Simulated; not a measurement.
Species: Ac I. Configuration: [Rn] 5f1 7s2 (not the ground configuration). Method: non-relativistic Kohn-Sham, TPSS, spin-polarised, spherical densities, point nucleus; open shells are filled with parallel spins first (spin-orbit coupling, left out, can overturn this in heavy ions); meta-GGA in the generalised Kohn-Sham scheme; relativity is left out, which matters for an element this heavy; computed with a radial shooting solver on a logarithmic mesh with Libxc functionals.

Radial electron density D(r) = 4 pi r^2 rho(r):

r (bohr)  D(r) (e/bohr)    spin D(r)
0.002078          19.06     6.69e-07
0.002458          24.93     8.31e-07
0.002885          31.83     9.85e-07
0.003413          40.56   0.00000110
0.004005          50.30   0.00000110
0.0047            61.27     8.55e-07
0.00556           73.69            0
0.006524          85.71  -0.00000149
0.007718          97.49  -0.00000471
0.009057          106.7   -0.0000102
0.01063           112.9   -0.0000193
0.01257           115.4   -0.0000348
0.01475           114.0   -0.0000579
0.01745           110.1   -0.0000942
0.02048           107.0    -0.000145
0.02404           107.7    -0.000217
0.02843           115.6    -0.000324
0.03337           129.9    -0.000467
0.03947           147.9    -0.000671
0.04632           161.1    -0.000905
0.05479           164.1     -0.00109
0.0643            155.9    -0.000885
0.07546           144.1     0.000468
0.08926           139.2      0.00477
0.1047            146.4       0.0140
0.1239            157.3       0.0320
0.1454            154.7       0.0585
0.1706            134.2       0.0914
0.2019            108.4        0.124
0.2369            100.3        0.139
0.2802            109.9        0.127
0.3288            115.0       0.0848
0.389             97.96       0.0284
0.4565            67.80     -0.00291
0.5357            43.96       0.0245
0.6337            35.01        0.139
0.7436            33.75        0.315
0.8797            29.11        0.513
1.032             20.74        0.634
1.211             13.32        0.667
1.433             9.240        0.616
1.682             7.586        0.502
1.989             5.968        0.352
2.334             4.061        0.219
2.74              2.319        0.126
3.241             1.187       0.0674
3.803            0.7430       0.0360
4.499            0.5958       0.0165
5.279            0.4895      0.00529
6.245            0.3266    -0.000196
7.329            0.1676     -0.00136
8.6             0.06752     -0.00105
10.17           0.01968    -0.000494
11.94          0.004418    -0.000157
14.12         0.0006270   -0.0000298

D(r) has 4 maxima, at r = 0.0128, 0.0522, 0.132, 0.318 bohr, and minima at 0.0218, 0.0871, 0.231 bohr, inside which lie 1.92, 11.39, 30.64 electrons.

Timing: the calculation behind this needed 0.34 s of wall time on one thread (processor not recorded).
